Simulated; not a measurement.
All values below come from frozen-core CCSD(T)/def2-SVP // PBE0-D3(BJ)/def2-SVP run with an electronic-structure code.

Input:
```yaml
crystal:
  periodic: [false, false, false]
  atoms:
    - { symbol: C, position_ang: [-0.710459, 1.221657, 0.677054] }
    - { symbol: B, position_ang: [0.561078, 1.564008, -0.395738] }
    - { symbol: B, position_ang: [-0.520755, -1.511747, 0.412827] }
    - { symbol: B, position_ang: [1.03051, -0.895417, 0.981755] }
    - { symbol: B, position_ang: [-0.981186, 0.925877, -0.995639] }
    - { symbol: B, position_ang: [0.901902, 0.8404, 1.182327] }
    - { symbol: B, position_ang: [-0.479011, -0.191424, 1.584797] }
    - { symbol: C, position_ang: [0.769027, -1.179593, -0.687563] }
    - { symbol: B, position_ang: [-0.805953, -0.822123, -1.196719] }
    - { symbol: B, position_ang: [0.527734, 0.272631, -1.596451] }
    - { symbol: B, position_ang: [1.680808, 0.194088, -0.257768] }
    - { symbol: B, position_ang: [-1.624315, -0.168082, 0.228663] }
    - { symbol: N, position_ang: [-1.345731, 2.315429, 1.312931] }
    - { symbol: H, position_ang: [-2.166376, 2.025921, 1.834596] }
    - { symbol: H, position_ang: [-1.604462, 3.039394, 0.65082] }
    - { symbol: H, position_ang: [0.8631, 2.702413, -0.609638] }
    - { symbol: H, position_ang: [-0.820116, -2.651061, 0.628981] }
    - { symbol: H, position_ang: [1.76908, -1.62081, 1.585275] }
    - { symbol: H, position_ang: [-1.728371, 1.643647, -1.597044] }
    - { symbol: H, position_ang: [1.418451, 1.500036, 2.034637] }
    - { symbol: H, position_ang: [-0.884121, -0.248581, 2.71012] }
    - { symbol: N, position_ang: [1.450977, -2.239992, -1.331798] }
    - { symbol: H, position_ang: [0.821684, -2.992508, -1.591279] }
    - { symbol: H, position_ang: [2.201392, -2.609763, -0.757505] }
    - { symbol: H, position_ang: [-1.319501, -1.488282, -2.049715] }
    - { symbol: H, position_ang: [0.931899, 0.33466, -2.719543] }
    - { symbol: H, position_ang: [2.855962, 0.216583, -0.481381] }
    - { symbol: H, position_ang: [-2.801978, -0.185774, 0.447553] }
basis:
  gaussian: { orbitals: def2-SVP }
correlation:
  method: ccsd_t
```

Output:

```
Functional definition: HF
2736 factors; integrals over basis functions are off by at most 1.2e-3 eV
mean field evaluation 1: about -11947.3752 eV, gradient 4.9e1 eV
mean field evaluation 2: about -11947.6646 eV, gradient 4.8e1 eV
mean field evaluation 4: about -11955.7524 eV, gradient 7.3e0 eV
mean field evaluation 8: about -11955.9147 eV, gradient 3.1e-1 eV
mean field evaluation 16: about -11955.4658 eV, gradient 7.2e0 eV
mean field -11955.91510474 eV, -439.3717760888 hartree, gradient 4.9e-6 eV, S^2 0.000000; 0 other end points of the search recorded, 0 dependent functions left out
14 core orbitals not correlated
reference -11955.91510474 eV, -439.3717760888 hartree; 31, 31 occupied and 221, 221 virtual orbitals, 2736 factors
second order -44.04897775 eV of doubles, -0.00000000 eV of singles
cycle   1  -44.16923443 eV  change   -1.2e-1 eV  update   1.7e-1
cycle   2  -45.48563693 eV  change    -1.3e0 eV  update   4.6e-2
cycle   3  -45.70643553 eV  change   -2.2e-1 eV  update   1.9e-2
cycle   4  -45.69895690 eV  change    7.5e-3 eV  update   4.1e-3
cycle   5  -45.69978528 eV  change   -8.3e-4 eV  update   2.4e-3
cycle   6  -45.70089327 eV  change   -1.1e-3 eV  update   8.1e-4
cycle   7  -45.70027417 eV  change    6.2e-4 eV  update   4.2e-4
cycle   8  -45.70021353 eV  change    6.1e-5 eV  update   1.3e-4
cycle   9  -45.70027791 eV  change   -6.4e-5 eV  update   4.1e-5
perturbative correction -2.15601677 eV, -0.0792321548 hartree
Total energy: -12003.77139942 eV, -441.1304624802 hartree
```

Cost: very roughly 40 core-minutes.
